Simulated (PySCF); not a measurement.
Gas-phase equilibrium of 1 mol NH3, 0.59 mol H2 at 1400 K and 10.0 bar, among 8 species (NH, N2, H, H2, N2H2, N, NH3, NH2). Only gases are allowed; each row takes one source of thermochemistry for all species, and Cantera finds the minimum.

Method: PySCF energies plus ideal-gas RRHO corrections (1 bar). 'Table' is the NASA 1993 thermochemical table (part measured, part estimated). † marks an energy on the PBE0/def2-TZVP geometry and frequencies; other levels use their own. MP2 freezes the core. Open shells (unrestricted) among the columns below: H (multiplicity 2); the rest are closed-shell singlets. MP2 isn't extrapolated to the basis-set limit. The harmonic model lacks anharmonicity and excited electronic states, which grow with temperature; levels with a mode under 35 cm⁻¹ are left out.

Molecules larger than those listed are left out. Table species left out: N2H4.

With table thermochemistry: H2 0.81, N2 0.19, NH3 0.00027, H 1.4e-6.

Question: How far does the composition move with the other sources (M06-2X/def2-TZVP†, MP2/def2-TZVPP†, PBE0/def2-QZVP†, PBE0/def2-TZVP, r2SCAN/def2-TZVP†, ωB97M-V/def2-TZVP†)?

Answer: 
| thermochemistry | x H2 | x N2 | x NH3 | x H |
|---|---|---|---|---|
| table | 0.81 | 0.19 | 0.00027 | 1.4e-6 |
| M06-2X/def2-TZVP† | 0.81 | 0.19 | 0.00015 | 1.9e-6 |
| MP2/def2-TZVPP† | 0.81 | 0.19 | 0.00016 | 4.2e-6 |
| PBE0/def2-QZVP† | 0.81 | 0.19 | 0.0022 | 3.6e-6 |
| PBE0/def2-TZVP | 0.81 | 0.19 | 0.0011 | 3.7e-6 |
| r2SCAN/def2-TZVP† | 0.81 | 0.19 | 0.00039 | 2.1e-6 |
| ωB97M-V/def2-TZVP† | 0.81 | 0.19 | 0.00024 | 1.8e-6 |
The most sensitive of these is NH3: it spans a factor of 10^1.2 over these rows; at this temperature one factor of ten is RT ln 10 = 27 kJ/mol.
